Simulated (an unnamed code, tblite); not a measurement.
Forces on (MeBe-mu-Cl)2 (C2H6Be2Cl2) at its PBE-D4/def2-SVP geometry. Charge 0, multiplicity 1.

The xTB rows come from tblite. Another isomer (singlet) lies 0.06 eV lower at PBE0-D4/def2-TZVP; other spin states weren't run for this one.

GFN1-xTB (tblite), largest force 1.49 eV/Å:

```xyz
12
positions Å, forces eV/Å
Be    0.070    1.236    0.531   -0.007   -1.403   -0.501
Be    0.005   -1.273   -0.441    0.071    1.374    0.572
C     0.077    2.828    1.083   -0.006    0.982    0.301
C    -0.090   -2.823   -1.094   -0.085   -0.934   -0.419
Cl    1.185    0.332   -0.942   -0.482   -0.147    0.416
Cl   -1.083   -0.380    1.057    0.472    0.151   -0.425
H    -0.515    3.484    0.404    0.422   -0.165    0.597
H    -0.366    2.946    2.095    0.339    0.245   -0.631
H     1.098    3.267    1.114   -0.750    0.002    0.105
H     0.868   -3.169   -1.541   -0.725   -0.073    0.205
H    -0.406   -3.588   -0.352    0.226    0.240   -0.682
H    -0.844   -2.860   -1.913    0.524   -0.271    0.462
```

GFN2-xTB (tblite), largest force 1.40 eV/Å:

```
Be -0.010 -1.318 -0.473
Be 0.064 1.293 0.533
C 0.008 0.799 0.278
C -0.044 -0.780 -0.325
Cl -0.801 -0.245 0.690
Cl 0.783 0.252 -0.706
H 0.469 -0.203 0.646
H 0.372 0.244 -0.729
H -0.842 -0.023 0.092
H -0.818 -0.045 0.232
H 0.243 0.304 -0.757
H 0.577 -0.278 0.518
```

PBE-D4/def2-TZVP (unnamed code), largest force 0.44 eV/Å:

```
Be -0.011 -0.410 -0.164
Be 0.007 0.414 0.155
C -0.001 0.375 0.116
C -0.032 -0.358 -0.159
Cl -0.225 -0.072 0.196
Cl 0.222 0.072 -0.197
H 0.156 -0.179 0.183
H 0.125 -0.030 -0.275
H -0.277 -0.120 -0.001
H -0.260 0.090 0.126
H 0.092 0.206 -0.202
H 0.203 0.013 0.221
```

Wall-clock times with 12 atoms in the input: PBE-D4/def2-TZVP single point in the unnamed code, 2.9 s on 4 threads, on Arm Neoverse V1. The hosts were shared, so the times are rough. The unnamed code was a development build.
